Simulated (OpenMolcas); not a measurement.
Levels of Pa3+ by method

| Item | Value |
| --- | --- |
| Program | OpenMolcas |
| Basis | ANO-RCC-VQZP [10s9p7d5f3g2h] |
| Scalar Hamiltonian | DKH2, point nucleus |
| Active space | 8 electrons in 10 orbitals (RAS1 6p, at most 2 holes; RAS2 5f) |
| State averaging | 2S+1 = 3 even, 21 roots; 2S+1 = 1 even, 27 roots |
| Spin-orbit coupling | RASSI with atomic mean-field integrals over the reference wave functions, term energies averaged over their components |

Methods on the same reference wave functions:
A. RASSCF
B. SS-RASPT2, IPEA 0.25 Eh, imaginary shift 0.1 Eh (closed shells correlated: 6s)

Energies in eV above 5f² ³H₄.

| Level | A | B |
| --- | --- | --- |
| 5f² ³H₄ | 0.0000 | 0.0000 |
| 5f² ³F₂ | 0.5397 | 0.464 |
| 5f² ³H₅ | 0.6027 | 0.628 |
| 5f² ³F₃ | 0.9894 | 0.990 |
| 5f² ³H₆ | 1.1598 | 1.176 |
| 5f² ¹D₂ [53 %] | 2.0371 | 1.540 |
| 5f² ³P₀ | 2.3867 | 1.803 |
| 5f² ³P₁ | 2.4871 | 1.903 |
| 5f² ¹I₆ | 2.6905 | 2.428 |
| 5f² ³P₂ [69 %] | 2.9383 | 2.372 |

From A to B the spin-free energies of the other terms of 5f² shown, above ³H, scale by factors of 0.60 to 0.94.

The lowest spin-free term lies below A's lowest term by 0.224 hartree in B.

Term energies are means over components that CASPT2 splits; among the terms shown or strongly mixed into the levels shown the widest spread is 360 cm-1 (5f² ¹I, B). High states are left out of the spin-orbit mixing, so the order of close 5f levels may be wrong. Active for correlation alone: 6p; no level in the range computed is led by a configuration that opens it, so any true level of that kind is missing. Without dynamic correlation excited terms often stand tens of per cent too high (terms of higher spin than the ground term too low), and those without a measured partner can miss by more than the paired ones (holds for A). The CASPT2 spread within a term exceeds the gap to the next term for 5f² ³F and 5f² ¹G, so the order of their levels is uncertain, and so are names and mixing where such terms share a J (holds for B). Levels of configurations outside the active space are missing. Levels that lie high or do not pair safely by name in every column are left out.

A share in square brackets marks a mixed level and gives the weight of the term that names it, the lowest over the columns.

Run times: of two timed runs behind this, the shorter took 3.2 min of wall time and the longer 10 min, on one thread of Arm Neoverse V1. Launch command: `OMP_NUM_THREADS=1 MOLCAS_MEM=2252 MOLCAS_PROJECT=a pymolcas a.inp > a.log`. The hosts were shared with other jobs, which can slow a run.
